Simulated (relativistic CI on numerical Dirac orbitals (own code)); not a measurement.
**Energy levels of Fl53+**

Method of calculation: Dirac-Coulomb-Breit CI, KLI orbitals optimised for each configuration, a model potential for QED, unscaled Slater integrals (own radial code, finite nucleus).

Configuration list (outside the closed core [Kr]): 4d10.4f14.5s, 4d10.4f14.5p, 4d10.4f14.5d, 4d10.4f13.5s2, 4d10.4f14.5f, 4d10.4f14.5g, 4d10.4f13.5s.5p, 4d9.4f14.5s2, 4d10.4f14.6s, 4d10.4f13.5s.5d, 4d10.4f14.6p, 4d10.4f13.5s.5f, 4d9.4f14.5s.5p, 4d10.4f14.6d, 4d10.4f13.5s.6s, 4d10.4f14.6f, 4d10.4f13.5s.5g. Double excitations out of closed p, d and f shells are left out; levels of such configurations are missing from the list, as are those of other unlisted configurations, and high levels can miss mixing partners.

The lowest level is 4d10.4f14.5s 2S_1/2, with 100 % of that term; Hund's rules for 4d10.4f14.5s give 2S with J = 1/2, in agreement.

```
No.    Configuration  Term     J  E (10³ cm⁻¹)    %    Next component (%)            jj configuration (%)
  1     4d10.4f14.5s    2S   1/2           0.0  100                                              5s (100)
  2     4d10.4f14.5p   2P°   1/2         951.5  100                                           5p1/2 (100)
  3    4d10.4f13.5s2   2F°   7/2        3351.2  100                                         4f7/2^7 (100)
  4     4d10.4f14.5p   2P°   3/2        3502.6  100                                           5p3/2 (100)
  5    4d10.4f13.5s2   2F°   5/2        3687.1  100                                 4f5/2^5 4f7/2^8 (100)
  6  4d10.4f13.5s.5p    4D   7/2        4197.4   31                 27 4F          4f7/2^7 5s 5p1/2 (100)
  7  4d10.4f13.5s.5p    2G   9/2        4266.3   42                 32 4G          4f7/2^7 5s 5p1/2 (100)
  8  4d10.4f13.5s.5p    2G   7/2        4268.9   33                 28 2F          4f7/2^7 5s 5p1/2 (100)
  9  4d10.4f13.5s.5p    2D   5/2        4270.2   40                 27 2F          4f7/2^7 5s 5p1/2 (100)
 10  4d10.4f13.5s.5p    4G   5/2        4535.4   55                 16 2F  4f5/2^5 4f7/2^8 5s 5p1/2 (100)
 11  4d10.4f13.5s.5p    2G   7/2        4604.2   42                 31 4G  4f5/2^5 4f7/2^8 5s 5p1/2 (100)
 12  4d10.4f13.5s.5p    2D   5/2        4610.4   28                 28 2F  4f5/2^5 4f7/2^8 5s 5p1/2 (100)
 13  4d10.4f13.5s.5p    4F   3/2        4612.2   46                 42 2D  4f5/2^5 4f7/2^8 5s 5p1/2 (100)
 14     4d10.4f14.5d    2D   3/2        4937.5  100                                           5d3/2 (100)
 15     4d10.4f14.5d    2D   5/2        5364.5  100                                           5d5/2 (100)
 16  4d10.4f13.5s.5p    4G  11/2        6768.7  100                                4f7/2^7 5s 5p3/2 (100)
 17  4d10.4f13.5s.5p    2D   3/2        6787.5   74                 22 4D          4f7/2^7 5s 5p3/2 (100)
 18  4d10.4f13.5s.5p    4D   5/2        6793.0   38                 30 2F          4f7/2^7 5s 5p3/2 (100)
 19  4d10.4f13.5s.5p    2F   7/2        6801.8   35                 29 4D          4f7/2^7 5s 5p3/2 (100)
 20  4d10.4f13.5s.5p    4F   9/2        6803.0   55                 27 2G          4f7/2^7 5s 5p3/2 (100)
 21  4d10.4f13.5s.5p    2D   5/2        6888.3   67                 20 2F           4f7/2^7 5s 5p3/2 (98)
 22  4d10.4f13.5s.5p    2G   9/2        6902.3   71                 15 4F          4f7/2^7 5s 5p3/2 (100)
 23  4d10.4f13.5s.5p    2F   7/2        6926.7   67                 17 2G          4f7/2^7 5s 5p3/2 (100)
 24  4d10.4f13.5s.5p    4D   1/2        7091.3  100                        4f5/2^5 4f7/2^8 5s 5p3/2 (100)
 25     4d10.4f14.5f   2F°   5/2        7095.3  100                                           5f5/2 (100)
 26  4d10.4f13.5s.5p    4D   3/2        7110.7   64                 24 4F  4f5/2^5 4f7/2^8 5s 5p3/2 (100)
 27  4d10.4f13.5s.5p    2G   9/2        7121.6   59                 37 4G  4f5/2^5 4f7/2^8 5s 5p3/2 (100)
 28  4d10.4f13.5s.5p    4F   5/2        7134.0   48                 22 4D  4f5/2^5 4f7/2^8 5s 5p3/2 (100)
 29  4d10.4f13.5s.5p    4F   7/2        7139.2   32                 29 4G  4f5/2^5 4f7/2^8 5s 5p3/2 (100)
 30     4d10.4f14.5f   2F°   7/2        7217.4  100                                           5f7/2 (100)
 31  4d10.4f13.5s.5p    2D   3/2        7224.7   71                 27 4F   4f5/2^5 4f7/2^8 5s 5p3/2 (99)
 32  4d10.4f13.5s.5p    2G   7/2        7241.4   68                 17 2F  4f5/2^5 4f7/2^8 5s 5p3/2 (100)
 33  4d10.4f13.5s.5p    2F   5/2        7260.2   68                 14 4G   4f5/2^5 4f7/2^8 5s 5p3/2 (99)
 34     4d9.4f14.5s2    2D   5/2        7792.6   98  2 4d10.4f13.5s.5p 2D                    4d5/2^5 (98)
 35  4d10.4f13.5s.5d   4P°   5/2        8212.2   56                27 4D°           4f7/2^7 5s 5d3/2 (93)
 36  4d10.4f13.5s.5d   2P°   3/2        8251.4   42                19 2D°           4f7/2^7 5s 5d3/2 (94)
 37  4d10.4f13.5s.5d   2H°   9/2        8261.6   50                33 4H°          4f7/2^7 5s 5d3/2 (100)
 38  4d10.4f13.5s.5d   4F°   7/2        8268.2   38                30 4D°           4f7/2^7 5s 5d3/2 (98)
 39  4d10.4f13.5s.5d   2H°  11/2        8280.0   47                41 4H°           4f7/2^7 5s 5d3/2 (99)
 40  4d10.4f13.5s.5d   2F°   5/2        8291.5   33                28 2D°           4f7/2^7 5s 5d3/2 (96)
 41  4d10.4f13.5s.5d   2G°   9/2        8307.0   33                28 4G°           4f7/2^7 5s 5d3/2 (99)
 42  4d10.4f13.5s.5d   2G°   7/2        8309.9   42                25 2F°           4f7/2^7 5s 5d3/2 (99)
 43     4d10.4f14.6s    2S   1/2        8427.2  100                                              6s (100)
 44  4d10.4f13.5s.5d   4H°   7/2        8587.2   84                13 2G°   4f5/2^5 4f7/2^8 5s 5d3/2 (99)
 45  4d10.4f13.5s.5d   4F°   3/2        8597.5   25                22 4D°   4f5/2^5 4f7/2^8 5s 5d3/2 (95)
```

Energies count from the lowest computed level; ° marks odd parity. Filled j subshells are mostly left out of the jj labels.

The mean weight of the leading LS term, summed over parents, in these 45 levels is 64 %, and that of the leading jj configuration (from the same eigenvectors) 99 %, so jj coupling describes them better and the LS labels are nominal.

At this charge energies of transitions that change n are usually good to better than 1 %, and those within a shell (Δn = 0) to a few per cent.

LS names give the leading component of a level, which can be under half, so a name can repeat, a term be missing and a line seem to break the LS rules.

The run behind this took 1.3 s on one thread of Arm Neoverse V1. The host was shared, so the time is rough.
